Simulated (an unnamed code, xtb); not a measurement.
Molecule: GaP, net charge 0, triplet state. SMILES: [Ga]=[P]

Atoms: Ga1, P2. Bonds: Ga1-P2.

Optimised bond lengths (Å) and angles (degrees) at several levels: GFN1-xTB with xtb; HF/def2-TZVP with the unnamed code; PBE/def2-TZVP with the unnamed code; B3LYP-D3(BJ)/def2-TZVP with the unnamed code; PBE0/def2-TZVP with the unnamed code.

```json
[
 {"coordinate": "Ga1-P2", "GFN1-xTB": "2.256", "HF/def2-TZVP": "2.473", "PBE/def2-TZVP": "2.480", "B3LYP-D3(BJ)/def2-TZVP": "2.480", "PBE0/def2-TZVP": "2.455"}
]
```
